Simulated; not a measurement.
Ar, configuration [Ar]. Method: non-relativistic Kohn-Sham, LDA (Slater exchange, Perdew-Wang correlation), spin-unpolarised, spherical densities, point nucleus; computed with a radial shooting solver on a logarithmic mesh with Libxc functionals.

Radial electron density D(r) = 4 pi r^2 rho(r):

| r (bohr) | D(r) (e/bohr) |
|---|---|
| 0.003219 | 0.4429 |
| 0.004328 | 0.7693 |
| 0.005772 | 1.299 |
| 0.007761 | 2.187 |
| 0.01035 | 3.544 |
| 0.01392 | 5.637 |
| 0.01856 | 8.492 |
| 0.02496 | 12.22 |
| 0.03328 | 16.17 |
| 0.04475 | 19.55 |
| 0.05968 | 20.82 |
| 0.08024 | 19.30 |
| 0.107 | 16.20 |
| 0.1439 | 14.58 |
| 0.1919 | 16.78 |
| 0.258 | 20.48 |
| 0.3442 | 19.92 |
| 0.4627 | 13.33 |
| 0.6171 | 6.499 |
| 0.8297 | 4.530 |
| 1.107 | 5.588 |
| 1.488 | 5.156 |
| 1.984 | 2.997 |
| 2.668 | 1.077 |
| 3.558 | 0.2461 |
| 4.784 | 0.02971 |
| 6.381 | 0.001801 |

D(r) has 3 maxima, at r = 0.0592, 0.291, 1.23 bohr, and minima at 0.142, 0.797 bohr, inside which lie 2.17, 10.35 electrons.

Time and hardware: the calculation behind this took 1 s (wall time) on one thread (processor not recorded).
